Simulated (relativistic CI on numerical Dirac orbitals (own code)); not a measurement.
# Bk LXX: sensitivity of the levels to the model

Base calculation: Dirac-Coulomb-Breit CI, separate exchange-only KLI orbitals for each configuration, model QED, unscaled Slater integrals.

Configuration list (outside the closed core [Ne]): 3s2.3p6.3d10, 3s2.3p6.3d9.4s, 3s2.3p6.3d9.4p, 3s2.3p6.3d9.4d, 3s2.3p5.3d10.4s, 3s2.3p6.3d9.4f, 3s2.3p5.3d10.4p, 3s2.3p6.3d8.4s2, 3s2.3p6.3d8.4s.4p, 3s2.3p5.3d10.4d, 3s2.3p6.3d9.5s, 3s2.3p6.3d8.4s.4d, 3s2.3p6.3d8.4p2, 3s2.3p5.3d10.4f, 3s.3p6.3d10.4s, 3s2.3p5.3d9.4s2, 3s2.3p6.3d9.5p, 3s2.3p6.3d8.4p.4d, 3s2.3p6.3d9.5d, 3s2.3p5.3d9.4s.4p, 3s.3p6.3d10.4p, 3s2.3p6.3d9.5f, 3s2.3p6.3d9.5g, 3s2.3p6.3d8.4d2, 3s2.3p5.3d9.4s.4d, 3s2.3p5.3d9.4p2, 3s.3p6.3d10.4d, 3s2.3p4.3d10.4s2, 3s.3p6.3d9.4s2, 3s2.3p5.3d10.5s, 3s2.3p6.3d9.6s, 3s2.3p5.3d9.4p.4d, 3s2.3p6.3d9.6p, 3s.3p6.3d10.4f, 3s2.3p5.3d10.5p, 3s2.3p6.3d9.6d. Levels of other configurations are missing.

Variants: (1) valence Slater integrals scaled by 0.9; (2) QED terms removed; (3) non-relativistic limit. Shifts of the energy above 3s2.3p6.3d10 1S_0, in eV, for the lowest level and the first level of each name with at least 55 % of one term (blank where a level changes its place among those of its configuration and J or its character, or is not in the variant):

```
                Level     Base   Δ(1)   Δ(2)     Δ(3)
    3s2.3p6.3d10 1S_0     0.00   0.00   0.00     0.00
  3s2.3p6.3d9.4s 3D_3  3021.08  -0.05  -4.80  +637.93
  3s2.3p6.3d9.4s 1D_2  3024.06  -0.33  -4.80         
  3s2.3p6.3d9.4s 3D_1  3263.96  -0.08  -5.34  +395.05
  3s2.3p6.3d9.4s 3D_2  3265.62  -0.29  -5.35         
 3s2.3p6.3d9.4p 3F°_2  3423.05  +0.04  -1.47  +358.16
 3s2.3p6.3d9.4p 3F°_4  3617.73  +0.07  -1.02  +163.49
 3s2.3p6.3d9.4p 1P°_1  3621.76  -0.16  -1.04  +167.66
 3s2.3p6.3d9.4p 3D°_3  3625.42  -0.68  -1.02         
3s2.3p5.3d10.4s 3P°_2  3824.20  -0.13  -2.54  +351.49
3s2.3p5.3d10.4s 1P°_1  3829.27  -0.60  -2.52         
 3s2.3p6.3d9.4p 3P°_0  3856.42  +0.55  -1.56   -80.57
  3s2.3p6.3d9.4d 1P_1  3926.25  +0.60  -0.19   +61.19
  3s2.3p6.3d9.4d 3G_5  3928.75  +0.26  -0.19   +57.91
```

At this charge energies of transitions that change n are usually good to better than 1 %, and those within a shell (Δn = 0) to a few per cent.

Ionisation energy from the two ground configurations alone: base 8496.02 eV. The NIST ASD value (theoretical) is 8500 eV.

LS names give the leading component of a level, which can be under half, so a name can repeat, a term be missing and a line seem to break the LS rules.

Cost: 4 timed runs behind this took 1.7 to 4 s of wall time each, on one thread (processor not recorded).
